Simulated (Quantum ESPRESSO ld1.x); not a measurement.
Question: Fr IV, configuration [Hg] 6p4. Method: Dirac Kohn-Sham, PBE, spin-unpolarised, spherical densities, point nucleus; open shells fill j = l - 1/2 first; computed with ld1.x of Quantum ESPRESSO 7.5. Some entries of the table are withheld. Estimate them.

orbital  occ.  eigenvalue (eV)  <1/r> (bohr^-1)
1s1/2       2      -101239.264            111.6
2s1/2       2       -18523.553            27.89
2p1/2       2       -17825.255            27.80
2p3/2       4       -14914.998            21.36
3s1/2       2        -4588.900            10.19
3p1/2       2              (1)            10.09
3p3/2       4              (2)            8.398
3d3/2       4        -3104.215            8.300
3d5/2       6        -2966.670            7.941
4s1/2       2        -1130.843            4.350
4p1/2       2         -991.286            4.237
4p3/2       4         -824.219            3.654
4d3/2       4         -599.558            3.467
4d5/2       6         -568.489            3.341
4f5/2       6         -274.825              (3)
4f7/2       8         -267.205              (4)
5s1/2       2         -248.166              (5)
5p1/2       2         -196.986            1.759
5p3/2       4         -161.168            1.546
5d3/2       4          -87.436            1.304
5d5/2       6          -82.442            1.258
6s1/2       2          -54.060           0.7656
6p1/2       2          -40.492           0.6714
6p3/2       2          -35.023           0.5960

Answer: 
(1) 3p1/2 eigenvalue (eV): -4273.089
(2) 3p3/2 eigenvalue (eV): -3612.687
(3) 4f5/2 <1/r> (bohr^-1): 3.044
(4) 4f7/2 <1/r> (bohr^-1): 2.996
(5) 5s1/2 <1/r> (bohr^-1): 1.875

Run time: the run behind this took 1.4 s on one thread (processor not recorded).
